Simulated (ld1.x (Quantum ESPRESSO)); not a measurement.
# Building the ultrasoft potential for copper (LDA (PZ), scalar-relativistic).

ld1.x (Quantum ESPRESSO) 7.5 was run on this input:

```
&input
   title='Cu', zed=29., rel=1, dft='PZ', iswitch=3,
   config='[Ar] 3d10 4s0.5 4p0',
   nld=3, rlderiv=1.40, eminld=-11.0, emaxld=5.0, deld=0.04
 /
 &inputp
   pseudotype=3, tm=.true., lloc=-1, rcloc=0.45,
   nlcc=.true., new_core_ps=.true., rcore=0.25,
   file_pseudopw='Cu.UPF', file_wfcaegen='ae.wfc', file_wfcncgen='nc.wfc', file_beta='beta', file_chi='chi', file_wfcusgen='us.wfc'
 /
6
3S  1  0   2.00   0.00  0.30  0.35  0.0
4S  2  0   0.50   0.00  0.30  0.35  0.0
3P  2  1   6.00   0.00  1.05  1.10  0.0
4P  3  1   0.00   0.00  1.05  1.10  0.0
3D  3  2  10.00   0.00  1.00  1.30  0.0
3D  3  2   0.00   2.90  1.00  1.30  0.0
 &test
   configts(1)='3s2 3p6 3d10 4s0.5 4p0'
 /
```

Command:

```bash
ld1.x < Cu.in > Cu.out
```

The program printed (shortened: banner, matrices, multipoles, cross overlaps and the repeated all-electron block are left out):

```
[... start of the log left out ...]
     normalization and overlap integrals

     s(1S/1S) =  1.000000  <r> =   0.0522  <r2> =    0.0037  r(max) =   0.0341
     s(2S/2S) =  1.000000  <r> =   0.2357  <r2> =    0.0655  r(max) =   0.1960
     s(2P/2P) =  1.000000  <r> =   0.2066  <r2> =    0.0524  r(max) =   0.1585
     s(3S/3S) =  1.000000  <r> =   0.7136  <r2> =    0.5896  r(max) =   0.6112
     s(3P/3P) =  1.000000  <r> =   0.7507  <r2> =    0.6681  r(max) =   0.6189
     s(3D/3D) =  1.000000  <r> =   1.0306  <r2> =    1.4911  r(max) =   0.6036
     s(4S/4S) =  1.000000  <r> =   2.7063  <r2> =    8.5171  r(max) =   2.1874
     s(4P/4P) =  1.000000  <r> =   3.8338  <r2> =   17.4151  r(max) =   2.9898

     ------------------------ End of All-electron run ------------------------

     --------------------- Generating US pseudopotential ---------------------

      Generating local potential from pseudized AE potential:
      Matching radius rcloc =   0.4500

      Local pseudo, rcloc= 0.453 Estimated cut-off energy=   117.20 Ry

      Computing core charge for nlcc:

       r > 0.25 : true rho core
      Core charge pseudized with two Bessel functions
      Integrated core pseudo-charge :   8.59

      Wfc   3S  rcut= 0.304  Using Troullier-Martins method
      Wfc-us  3S rcutus= 0.353  Estimated cut-off energy=   844.61 Ry
      l=   0 integral=    0.000003946 r(ikk)     0.482007392

 %%%%%%%%%%%%%%%%%%%%%%%%%%%%%%%%%%%%%%%%%%%%%%%%%%%%%%%%%%%%%%%%%%%%%%%%%%%%%%
     Error in routine compute_chi (1):
     chi too large beyond r_c
 %%%%%%%%%%%%%%%%%%%%%%%%%%%%%%%%%%%%%%%%%%%%%%%%%%%%%%%%%%%%%%%%%%%%%%%%%%%%%%

     stopping ...
```

The run stopped because the function χ = (ε − T − V_loc)φ does not vanish beyond the cutoff radius.

The run took about 1 s on one core of a shared server CPU.
